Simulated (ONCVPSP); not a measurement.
# Building the ONCV potential for U (Z = 92) (PBE, scalar-relativistic).

ONCVPSP 4.0.1 input, shortened (lines: element, Z, core and valence counts, functional; n l f; lmax; l rc ep ncon nbas qcut; lloc lpopt rc5 dvloc0; l nproj debl; icmod fcfact rcfact), PBE, scalar-relativistic:

```
  U 92.00   13    5        4      upf
    1    0    2.00
    2    0    2.00
    2    1    6.00
    3    0    2.00
    3    1    6.00
    3    2   10.00
    4    0    2.00
    4    1    6.00
    4    2   10.00
    4    3   14.00
    5    0    2.00
    5    1    6.00
    5    2   10.00
    5    3    3.00
    6    0    2.00
    6    1    6.00
    6    2    1.00
    7    0    2.00
    3
    0    2.40    0.00    3    7    6.10
    1    2.30    0.00    5    8    5.30
    2    3.90    0.00    4    9    3.60
    3    1.80    0.00    4    9    9.70
    4    5    1.55   -1.00
    0    2    3.70
    1    2    0.50
    2    2    3.60
    3    2    0.50
    1    0.70    0.00
```

In the p channel the program set the typed energies aside and used -0.854, 0.250 Ha.

**Question.** Estimate the cutoffs (Ha) at which the residual kinetic energy of the hardest occupied pseudo-wave falls to 1 and 0.1 mHa per electron.

**Answer.** 36 Ha and 40 Ha.

**Question.** Does the potential have ghost states?

**Answer.** Ghosts flagged at negative energy: s at -33.2 eV; GHOST(+) flagged for p at 90.6 eV, d at 169.6 eV. A true bound ghost makes a file unfit for plane-wave use.

**Question.** Which valence shell sets the plane-wave cutoff?

**Answer.** 5f: 36 Ha for 1 mHa per electron, against 12 Ha for 6p.

Its largest configuration-test error is -19 meV (5f2 6s2 6p6 6d2 7s2). 1 of 4 tests not solved or not reliable.

Timing: the ONCVPSP run behind this took 7.5 s on one thread (processor not recorded).
